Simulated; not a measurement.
Results of a calculation; reference values are marked as such.
Species: the astatine ion At62+. Configuration: [Ar] 3d5. Code: a radial shooting solver on a logarithmic mesh with Libxc functionals. Model: non-relativistic Kohn-Sham, LDA (Slater exchange, Perdew-Wang correlation), spin-unpolarised, spherical densities, point nucleus; relativity is left out, which matters for an element this heavy.

Normalised radial functions P(r) = r R(r), r in bohr:

r	2s	2p	3p
0.0006681	0.3298	0.0054	0.0029
0.0008425	0.4097	0.0085	0.0046
0.001071	0.5106	0.0136	0.0073
0.001362	0.6329	0.0217	0.0117
0.001717	0.7736	0.0340	0.0182
0.002183	0.9437	0.0538	0.0289
0.002775	1.1376	0.0848	0.0456
0.0035	1.3429	0.1308	0.0702
0.004449	1.5627	0.2031	0.1090
0.00561	1.7629	0.3076	0.1648
0.007132	1.9248	0.4663	0.2494
0.009067	1.9927	0.6947	0.3705
0.01143	1.9088	1.0004	0.5311
0.01454	1.5970	1.4202	0.7480
0.01833	1.0182	1.9287	1.0024
0.0233	0.1076	2.5369	1.2874
0.02963	-1.0647	3.1603	1.5362
0.03736	-2.2834	3.6626	1.6463
0.0475	-3.3481	3.9220	1.4928
0.06038	-3.8853	3.7722	0.9422
0.07614	-3.7048	3.1969	0.0064
0.0968	-2.8691	2.2825	-1.2083
0.1221	-1.7853	1.3490	-2.2466
0.1552	-0.8254	0.6038	-2.7249
0.1973	-0.2691	0.1939	-2.3926
0.2488	-0.0604	0.0435	-1.5553
0.3163	-0.0075	0.0055	-0.6956
0.4021	-0.0005	0.0004	-0.2003
0.5071	0.0000	0.0000	-0.0358
0.6446	0.0000	0.0000	-0.0031
0.8129	0.0000	0.0000	-0.0001
1.033	0.0000	0.0000	0.0000

2s: eigenvalue -18671.5 eV, 1 radial node at r = 0.0239 bohr, <r> = 0.0743 bohr, 90 % of the charge inside 0.114 bohr. 2p: eigenvalue -18195.0 eV, 0 radial nodes, <r> = 0.0627 bohr, 90 % of the charge inside 0.101 bohr. 3p: eigenvalue -7055.6 eV, 1 radial node at r = 0.0762 bohr, <r> = 0.169 bohr, 90 % of the charge inside 0.249 bohr.

Time and hardware: the run behind this took 0.07 s of wall time on one thread (processor not recorded).
